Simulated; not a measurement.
Gas-phase electronic energies from the program, PBE0-D4/def2-TZVP geometries. CBS: MP2 limit from def2 TZ/QZ plus the TZ coupled-cluster correction, frozen cores. Functionals use def2-TZVPP. B3LYP here is the variant with VWN-RPA as its local correlation; programs differ in this. One conformer a species, not always the lowest.

`[CH3][AlH][N]([SiH3])[SiH3]` + `CC(C)F` → `[AlH2][N]([SiH3])[SiH3]` + `CC(C)(C)F`  (formal exchange of groups at the Al–C bond)

`[CH3][AlH][N]([SiH3])[SiH3]`:

```xyz
15

C     1.661    1.470    1.331
Al    0.434   -0.041    1.345
N    -0.426   -0.443   -0.186
Si   -0.185    0.532   -1.601
Si   -1.500   -1.797   -0.319
H     2.259    1.512    0.415
H     2.348    1.440    2.181
H     1.112    2.415    1.390
H     0.124   -0.939    2.610
H    -1.221    0.186   -2.613
H     1.155    0.309   -2.211
H    -0.298    1.980   -1.277
H    -2.900   -1.362   -0.582
H    -1.094   -2.695   -1.436
H    -1.467   -2.567    0.952
```

`CC(C)F`:

Cartesian coordinates in Å:
```
C -0.933 0.622 0.633
C -0.298 -0.225 -0.441
C 1.170 -0.491 -0.220
F -0.444 0.435 -1.662
H -1.980 0.819 0.397
H -0.888 0.108 1.597
H -0.409 1.576 0.724
H -0.840 -1.172 -0.544
H 1.718 0.451 -0.139
H 1.585 -1.066 -1.049
H 1.318 -1.058 0.702
```

`[AlH2][N]([SiH3])[SiH3]`:

Z-matrix (Å, degrees):
```
Si
N 1 1.738
H 1 1.489 2 110.8
H 1 1.489 2 110.8 3 -119.4
H 1 1.485 2 109.2 3 120.3
Si 2 1.738 1 117.8 3 60.0
Al 2 1.796 1 121.1 3 -120.1
H 6 1.485 2 109.2 1 -179.7
H 6 1.489 2 110.8 1 -59.4
H 6 1.489 2 110.8 1 60.0
H 7 1.580 2 117.9 1 -179.8
H 7 1.580 2 117.9 1 0.2
```

`CC(C)(C)F`:

```xyz
14

C    -1.452    0.035    0.023
C     0.013   -0.343    0.000
C     0.701    0.122   -1.267
C     0.741    0.120    1.244
F     0.069   -1.748   -0.002
H    -1.962   -0.365   -0.855
H    -1.933   -0.366    0.917
H    -1.568    1.121    0.025
H     0.190   -0.279   -2.145
H     1.738   -0.219   -1.283
H     0.693    1.212   -1.329
H     0.735    1.210    1.308
H     1.778   -0.220    1.226
H     0.258   -0.282    2.137
```

```json
{"level": "PBE-D4", "ΔE (kJ/mol)": "33.0", "difference from CCSD(T)/CBS": "5.5"}
{"level": "r2SCAN-D4", "ΔE (kJ/mol)": "32.5", "difference from CCSD(T)/CBS": "5.0"}
{"level": "B3LYP-D4", "ΔE (kJ/mol)": "32.2", "difference from CCSD(T)/CBS": "4.7"}
{"level": "ωB97X-V", "ΔE (kJ/mol)": "26.4", "difference from CCSD(T)/CBS": "-1.1"}
{"level": "ωB97M-V", "ΔE (kJ/mol)": "29.5", "difference from CCSD(T)/CBS": "2.0"}
{"level": "PBE", "ΔE (kJ/mol)": "34.2", "difference from CCSD(T)/CBS": "6.7"}
{"level": "r2SCAN", "ΔE (kJ/mol)": "32.5", "difference from CCSD(T)/CBS": "5.0"}
{"level": "PBE0", "ΔE (kJ/mol)": "32.7", "difference from CCSD(T)/CBS": "5.2"}
{"level": "HF/def2-TZVPP", "ΔE (kJ/mol)": "26.8", "difference from CCSD(T)/CBS": "-0.7"}
{"level": "MP2/def2-TZVPP", "ΔE (kJ/mol)": "27.5", "difference from CCSD(T)/CBS": "0.0"}
{"level": "SCS-MP2/def2-TZVPP", "ΔE (kJ/mol)": "25.9", "difference from CCSD(T)/CBS": "-1.6"}
{"level": "CCSD/def2-TZVPP", "ΔE (kJ/mol)": "26.9", "difference from CCSD(T)/CBS": "-0.6"}
{"level": "HF/def2-QZVPP", "ΔE (kJ/mol)": "26.9", "difference from CCSD(T)/CBS": "-0.6"}
{"level": "MP2/def2-QZVPP", "ΔE (kJ/mol)": "28.2", "difference from CCSD(T)/CBS": "0.7"}
{"level": "SCS-MP2/def2-QZVPP", "ΔE (kJ/mol)": "26.7", "difference from CCSD(T)/CBS": "-0.8"}
{"level": "CCSD/CBS(def2)", "ΔE (kJ/mol)": "28.0", "difference from CCSD(T)/CBS": "0.5"}
{"level": "CCSD(T)/CBS", "ΔE (kJ/mol)": "27.5", "difference from CCSD(T)/CBS": "0"}
```

Largest T1 diagnostic among the species: 0.012.

CCSD(T)/CBS has its own doubt, a few kJ/mol and more with outer-core shells, so smaller differences from it don't rank the levels.

Wall times of runs on species here (11 to 15 atoms): PBE0-D4/def2-TZVPP single point (4 runs), 1.9 to 2.5 s each on 2 to 4 threads, plus one NVIDIA H100 GPU for one of the runs; r2SCAN-D4/def2-TZVPP single point (4 runs), 2.6 to 4.1 s each on 2 to 4 threads, plus one NVIDIA H100 GPU for one of the runs; wB97X-V/def2-TZVPP single point (4 runs), 3 to 7 s each on 2 to 4 threads, plus one NVIDIA H100 GPU for one of the runs; wB97M-V/def2-TZVPP single point (4 runs), 4.3 to 9 s each on 2 to 4 threads, plus one NVIDIA H100 GPU for one of the runs; MP2/def2-QZVPP single point (4 runs), 4.7 to 26 s each on 2 to 4 threads, plus one NVIDIA H100 GPU for one of the runs; PBE0-D4/def2-TZVP vibrational analysis (3 runs), 86 s to 2.7 min each on 2 to 4 threads. They ran on various AMD EPYC and Intel Xeon processors (where recorded). Some hosts and some GPUs were shared, and the program was a development build.
